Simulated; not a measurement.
Start from `C=C[Si](N)(O)Cl` and change one atom or group to get `C=C[Si](C)(N)O`.

PBE0-D4/def2-TZVP geometries, multiplicity 1. Each molecule was computed in one conformer, which needn't be the lowest.

| property | `C=C[Si](N)(O)Cl` |
| --- | --- |
| size of the dipole moment (PBE/def2-TZVPP) / D | 2.92 |
| LUMO energy (B3LYP/def2-TZVPP) / eV | -0.93 |
| LUMO energy (PBE/def2-TZVPP) / eV | -1.70 |
| HOMO–LUMO gap (PBE/def2-TZVPP) / eV | 4.73 |
| size of the dipole moment (B3LYP/def2-TZVPP) / D | 3.01 |
| HOMO energy (PBE/def2-TZVPP) / eV | -6.44 |

**Question.** What does the change do to each property? (Estimate.)

**Answer.** The calculation gave: 
```tsv
property	`C=C[Si](C)(N)O`	shift
size of the dipole moment (PBE/def2-TZVPP) / D	1.72	-1.20
LUMO energy (B3LYP/def2-TZVPP) / eV	-0.38	0.55
LUMO energy (PBE/def2-TZVPP) / eV	-1.16	0.54
HOMO–LUMO gap (PBE/def2-TZVPP) / eV	4.69	-0.04
size of the dipole moment (B3LYP/def2-TZVPP) / D	1.73	-1.28
HOMO energy (PBE/def2-TZVPP) / eV	-5.85	0.59
```

With PBE0 the HOMO rises by 0.67 eV and the LUMO rises by 0.57 eV, so the gap narrows by about 0.10 eV. PBE moves the HOMO by 0.59 eV and ωB97M-V by 0.70 eV. Dipoles are sizes alone; their direction can turn.

B3LYP here is the variant with VWN-RPA as its local correlation; programs differ in this.

Positive LUMOs are unbound, so they and the gaps depend on the basis.

Wall-clock times of runs on species here (12 to 15 atoms): PBE0-D4/def2-TZVPP single point (2 runs), 2.6 to 16 s each; wB97M-V/def2-TZVPP single point (2 runs), 5 to 17 s each; PBE0-D4/def2-TZVP relaxation (2 runs), 20 to 68 s each. They ran on one NVIDIA H100 GPU, with 2 threads of AMD EPYC 7R13. The hosts and some GPUs were shared, so the times are rough. The program was a development build.
